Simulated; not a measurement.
Reactions of C4H9ClOSi, SMILES `CC(C)(C)O[Si]Cl`.

Gas-phase electronic energies from the program, PBE0-D4/def2-TZVP geometries. CCSD(T)/CBS is the MP2 limit (def2-TZVPP, def2-QZVPP) plus CCSD(T) − MP2 in def2-TZVPP, frozen cores. This one scheme is used for every species, atoms too. DFT in def2-TZVPP. Open shells (•) are unrestricted, without spin–orbit coupling. Spin–orbit coupling would lower the free atoms: a little for C, Cl, O, Si. Bonds to Ge are less sure, by a few kJ/mol each and by 10 to 20 or more in all where they break to atoms, as the def2 sets lack core-valence functions. Scalar relativity is left out up to krypton. One conformer a species, not always the lowest.

```csv
reaction,PBE-D4 (kJ/mol),CCSD(T)/CBS(def2) (kJ/mol)
`CC(C)(C)O[Si]Cl` → 4 C• + Cl• + 9 H• + O• + Si•,6447,6325
`CC(C)(C)O[Si]Cl` + `CC(C)C=O` → `CC(C)[Si]Cl` + `CC(C)(C)OC=O`,112,126
`CC(C)(C)O[Si]Cl` + `[Cl][Ge][Cl]` → `Cl[Si]Cl` + `CC(C)(C)[O][Ge][Cl]`,43,44
`CC(C)(C)O[Si]Cl` + H₂O → `CC(C)(C)O[Si]O` + HCl,9,3
`CC(C)(C)O[Si]Cl` + `[OH][AlH2]` → `CC(C)(C)[O][AlH2]` + `O[Si]Cl`,6,6
`CC(C)(C)O[Si]Cl` + H–F → `F[Si]Cl` + `CC(C)(C)O`,-22,-21
`CC(C)(C)O[Si]Cl` → `O[Si]Cl` + `C=C(C)C`,71,70
`CC(C)(C)O[Si]Cl` + `CCC` → `CCCC(C)(C)C` + `O[Si]Cl`,-16,-25
`CC(C)(C)O[Si]Cl` + `CC(C)(C)O` → `CC(C)(C)O[Si]OC(C)(C)C` + HCl,9,1
`CC(C)(C)O[Si]Cl` + `CS[Si]O` → `CS[Si]Cl` + `CC(C)(C)O[Si]O`,4,4
```

Largest T1 diagnostic: 0.014, for `CS[Si]Cl`.

Wall times of runs on species here: PBE0-D4/def2-TZVP vibrational analysis (15 runs), 0.8 s to 3.3 min each. They ran on 2 to 4 threads of various AMD EPYC, Arm Neoverse and Intel Xeon processors (where recorded), plus one NVIDIA H100 GPU for 2 of the runs. Some shared hosts and GPUs; development build.
